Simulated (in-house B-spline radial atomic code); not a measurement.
Inner levels of thorium as electrons are removed. A shift is the extra binding of the orbital against the neutral atom ([Rn] 6d3/2(2) 7s2). The density at the nucleus is averaged over the nuclear charge. Computed with an all-electron radial atomic-structure program (B-spline basis): Dirac-Hartree-Fock, jj configuration that fills j = l - 1/2 first, finite nuclei.

A number in brackets counts the electrons of a j subshell.

```tsv
ion	configuration	shift of 3p1/2 (eV)	shift of 1s1/2 (eV)	shift of 3p3/2 (eV)	radius of 3p1/2 (bohr)	radius of 1s1/2 (bohr)	radius of 3p3/2 (bohr)	Σ<r²> (bohr²)	change of density at nucleus (bohr⁻³)
Th48+	[Kr] 4d3/2(4) 4d5/2(2)	2286.03	2342.01	2265.79	0.14159	0.014104	0.15847	2.0933	-413.91
Th49+	[Kr] 4d3/2(4) 4d5/2(1)	?	?	?	?	?	?	?	?
Th50+	[Kr] 4d3/2(4)	2464.48	2539.9	2440.11	0.14134	0.014104	0.15809	1.8247	1350.97
Th51+	[Kr] 4d3/2(3)	?	?	?	?	?	?	?	?
Th52+	[Kr] 4d3/2(2)	2648.47	2748.97	2621.51	0.14105	0.014104	0.15771	1.5763	3313.12
Th53+	[Kr] 4d3/2(1)	2741.81	2855.38	2713.5	0.1409	0.014104	0.15751	1.4561	4320.42
Th54+	[Ar] 3d10 4s2 4p6	2836.04	2963.03	2806.35	0.14074	0.014105	0.15731	1.3384	5345.3
Th55+	[Ar] 3d10 4s2 4p1/2(2) 4p3/2(3)	2927.86	3073.38	2894.77	0.14061	0.014104	0.15732	1.215	6492.62
Th56+	[Ar] 3d10 4s2 4p1/2(2) 4p3/2(2)	3020.38	3184.82	2983.84	0.14049	0.014104	0.15717	1.0936	7656.41
Th57+	[Ar] 3d10 4s2 4p1/2(2) 4p3/2(1)	3113.58	3297.33	3073.55	0.14036	0.014103	0.15702	0.9742	8836.28
Th58+	[Ar] 3d10 4s2 4p1/2(2)	3207.48	3410.93	3163.89	0.14022	0.014103	0.15686	0.85674	10032.6
Th59+	[Ar] 3d10 4s2 4p1/2(1)	?	?	?	?	?	?	?	?
Th60+	[Ar] 3d10 4s2	3401.56	3667.43	3361.13	0.14013	0.014102	0.15641	0.65766	6737.79
Th61+	[Ar] 3d10 4s1	3500.66	3789.1	3458.2	0.13999	0.014101	0.1562	0.55756	-18554
Th62+	[Ar] 3d10	3600.41	3911.81	3555.88	0.13984	0.014101	0.15598	0.45893	-44333.3
```

Problem. Fill in the row of Th49+.

Solution. shift of 3p1/2 (eV): 2374.81; shift of 1s1/2 (eV): 2440.36; shift of 3p3/2 (eV): 2352.53; radius of 3p1/2 (bohr): 0.14147; radius of 1s1/2 (bohr): 0.014104; radius of 3p3/2 (bohr): 0.15828; Σ<r²> (bohr²): 1.9575; change of density at nucleus (bohr⁻³): 460.34.

Problem. Fill in the row of Th51+.

Solution. shift of 3p1/2 (eV): 2556.03; shift of 1s1/2 (eV): 2643.81; shift of 3p3/2 (eV): 2530.38; radius of 3p1/2 (bohr): 0.1412; radius of 1s1/2 (bohr): 0.014104; radius of 3p3/2 (bohr): 0.1579; Σ<r²> (bohr²): 1.6992; change of density at nucleus (bohr⁻³): 2323.38.

Problem. Fill in the row of Th59+.

Solution. shift of 3p1/2 (eV): 3304.17; shift of 1s1/2 (eV): 3538.53; shift of 3p3/2 (eV): 3262.15; radius of 3p1/2 (bohr): 0.14024; radius of 1s1/2 (bohr): 0.014102; radius of 3p3/2 (bohr): 0.15663; Σ<r²> (bohr²): 0.75636; change of density at nucleus (bohr⁻³): 8408.72.

Cost: 16 timed runs behind this took 0.32 to 1.6 s of wall time each (median 0.53 s), on one thread (processor not recorded).
